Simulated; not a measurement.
Results of a calculation; reference values are marked as such.
Species: Sb II. Configuration: [Kr] 4d10 5s2 5d2 (not the ground configuration).

Code: a radial shooting solver on a logarithmic mesh with Libxc functionals. Model: scalar-relativistic Kohn-Sham, BP86, spin-unpolarised, spherical densities, finite nucleus; Fermi nuclear charge, rms radius 4.6802 fm.

Energy parts (eV):
total: -176368.525
kinetic: 184452.449
electron-nucleus: -425796.626
Hartree: 69622.809
exchange-correlation: -4647.157

Orbitals (lengths in bohr, moments of r in powers of bohr; r(max) is where P^2 peaks):
| orbital | occ. | eigenvalue (eV) | <1/r> | <r^4> | r(max) |
|---|---|---|---|---|---|
| 1s | 2 | -30324.62 | 54.32 | 3.124e-06 | 0.01835 |
| 2s | 2 | -4627.247 | 12.41 | 0.0005397 | 0.1037 |
| 2p | 6 | -4155.917 | 11.92 | 0.0003887 | 0.08304 |
| 3s | 2 | -919.2814 | 4.423 | 0.02377 | 0.2999 |
| 3p | 6 | -765.6110 | 4.209 | 0.02508 | 0.2934 |
| 3d | 10 | -531.0135 | 3.976 | 0.02250 | 0.2443 |
| 4s | 2 | -163.7588 | 1.759 | 0.7405 | 0.7224 |
| 4p | 6 | -116.6980 | 1.602 | 1.055 | 0.7621 |
| 4d | 10 | -48.2926 | 1.300 | 2.679 | 0.8462 |
| 5s | 2 | -25.3695 | 0.6236 | 35.92 | 1.830 |
| 5p | 0 | -15.9671 | 0.5103 | 80.41 | 2.156 |
| 5d | 2 | -5.8164 | 0.3044 | 619.5 | 3.459 |
| 6s | 0 | -6.6288 | 0.2538 | 1132 | 4.653 |

The highest occupied level is 5d at -5.816 eV. The configuration is held as typed, so some empty levels lie below it. Summed over all electrons, <r^2> = 69.79 bohr^2, which gives a Langevin (diamagnetic) susceptibility term of -55.3 x 10^-6 cm^3/mol. The electron density at the nucleus is 2.153e+05 e/bohr^3 (large components only). The density falls to 0.001 e/bohr^3 at r = 5.16 bohr.

The run behind this took 0.15 s (wall time) on one thread (processor not recorded).
